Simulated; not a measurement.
Reaction (redistribution): `BB(C)[SiH2]F` + `C=C[SiH2]I` → `C=C[SiH2][SiH2]F` + `BB(C)I`

Program: an electronic-structure code. Geometries: PBE0-D4/def2-TZVP. ΔE: electronic, gas phase. CBS: MP2 limit from def2 TZ/QZ plus the TZ coupled-cluster correction, frozen cores. DFT in def2-TZVPP. B3LYP here is the variant with VWN-RPA as its local correlation; programs differ in this. def2 core potentials past Kr. For I outer-core shells are correlated without core-valence functions, which leaves a few kJ/mol of doubt a bond. One conformer a species, not always the lowest. Close contacts that the SMILES don't draw, and that count in the energies: I···B 2.66 Å in `BB(C)I`.

`BB(C)[SiH2]F`:

Cartesian coordinates in Å:
```
B 0.105 -0.425 -1.813
B -0.033 -0.318 -0.205
C -0.488 -1.335 0.895
Si 0.418 1.528 0.499
F 0.736 2.622 -0.637
H -0.799 -0.147 -2.551
H 1.159 -0.662 -2.337
H -0.249 -2.375 0.664
H -0.173 -1.108 1.916
H -1.587 -1.267 0.888
H -0.713 2.057 1.313
H 1.624 1.430 1.369
```

`C=C[SiH2]I`:

```xyz
9

C     1.443    0.674    0.032
C     0.376    0.158    0.637
Si   -1.150   -0.301   -0.300
I    -1.536   -2.715   -0.142
H     2.340    0.949    0.580
H     1.467    0.842   -1.041
H     0.403    0.000    1.713
H    -2.364    0.348    0.253
H    -0.978    0.045   -1.732
```

`C=C[SiH2][SiH2]F`:

```xyz
12

C     2.010    0.368   -1.163
C     0.682    0.304   -1.170
Si   -0.292   -0.890   -0.128
Si   -1.544    0.256    1.493
F    -2.517    1.311    0.764
H     2.614   -0.301   -0.556
H     2.556    1.090   -1.765
H     0.135    1.004   -1.800
H    -1.224   -1.696   -0.966
H     0.646   -1.809    0.577
H    -0.666    1.024    2.416
H    -2.397   -0.660    2.297
```

`BB(C)I`:

Cartesian coordinates in Å:
```
B -0.094 1.610 0.394
B 0.105 0.053 -0.001
C -0.419 -1.353 -0.344
I 2.284 0.454 0.112
H -0.139 2.455 -0.453
H -0.148 1.949 1.542
H -1.505 -1.383 -0.450
H 0.045 -1.739 -1.256
H -0.130 -2.045 0.456
```

CCSD(T)/CBS gives -3.6 kJ/mol.

Task: Another level gave -11.0 kJ/mol. Which?
A. B3LYP-D4/def2-TZVPP
B. CCSD(T)/def2-TZVPP
C. HF/def2-TZVPP
D. PBE-D4/def2-TZVPP

Result: D. PBE-D4 -11.0, HF/def2-TZVPP 20.6, B3LYP-D4 1.1, CCSD(T)/def2-TZVPP -6.4 kJ/mol.

Largest T1 diagnostic among the species: 0.013.

From PBE to PBE0 (25 % exact exchange), in def2-TZVPP and without D4, ΔE moves by +5.6 kJ/mol. In def2-TZVPP, CCSD(T) changes the Hartree–Fock value by −27.1 kJ/mol (the triples alone add −5.9 kJ/mol) and MP2 changes it by −27.6 kJ/mol.

CCSD(T)/CBS has its own doubt, a few kJ/mol and more with outer-core shells, so smaller differences from it don't rank the levels.

Wall times of runs on species here (9 to 12 atoms): PBE-D4/def2-TZVPP single point (4 runs), 2.1 to 3.1 s each; PBE0-D4/def2-TZVPP single point (4 runs), 2.2 to 4.1 s each; B3LYP-D4/def2-TZVPP single point (4 runs), 3.6 to 6.5 s each; PBE0-D4/def2-TZVP relaxation (4 runs), 30 to 50 s each; PBE0-D4/def2-TZVP vibrational analysis (3 runs), 1.8 to 3.4 min each; CCSD(T)/def2-TZVPP single point (4 runs), 44 s to 4 min each. They ran on 2 to 4 threads of Arm Neoverse V1 or Intel Xeon 6975P-C (where recorded). Some hosts were shared, and the program was a development build.
